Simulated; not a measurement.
Reactions of `[SiH3][GeH2][SiH3]`.

Isolated molecules relaxed with PBE0-D4/def2-TZVP; ΔE leaves out vibrations. CCSD(T)/CBS is the MP2 limit (def2-TZVPP, def2-QZVPP) plus CCSD(T) − MP2 in def2-TZVPP, frozen cores. This one scheme is used for every species. Functionals use def2-TZVPP. For Ge outer-core shells are correlated without core-valence functions, which leaves a few kJ/mol of doubt a bond. Scalar relativity is left out up to krypton. One conformer a species, not always the lowest.

| reaction | HF/CBS(def2) (eV) | B2PLYP (eV) | MP2/CBS(def2) (eV) | PBE-D4 (eV) |
| --- | --- | --- | --- | --- |
| `[SiH3][GeH2][SiH3]` + `S[CH2][GeH3]` → `[SiH3][GeH2][CH2]S` + `[SiH3][GeH3]` | 0.06 | 0.04 | 0.04 | 0.02 |
| `[SiH3][GeH2][SiH3]` + `BN(C)[SiH2]F` → `F[SiH2][GeH2][SiH3]` + `BN(C)[SiH3]` | 0.29 | 0.29 | 0.30 | 0.28 |
| `[SiH3][GeH2][SiH3]` + `NCF` → `N[CH2][GeH2][SiH3]` + `F[SiH3]` | -1.34 | -1.26 | -1.45 | -0.99 |
| `[SiH3][GeH2][SiH3]` + `C[SiH](Cl)Cl` → `C[Si]([SiH3])(Cl)Cl` + `[SiH3][GeH3]` | 0.27 | 0.25 | 0.27 | 0.17 |

**Question.** Give the CCSD(T)/CBS values in the same order. (Estimate.)

**Answer.** The calculation gave: 0.04, 0.30, -1.32, 0.25 eV.

Largest T1 diagnostic: 0.012, for `BN(C)[SiH3]`.

Wall-clock times of runs on species here (5 to 13 atoms): PBE-D4/def2-TZVPP single point (12 runs), 0.65 to 4.5 s each; PBE0-D4/def2-TZVP vibrational analysis (9 runs), 7.5 s to 4.1 min each. They ran on 2 to 4 threads of various Arm Neoverse and Intel Xeon processors (where recorded). Some hosts were shared with other jobs. The program was a development build.
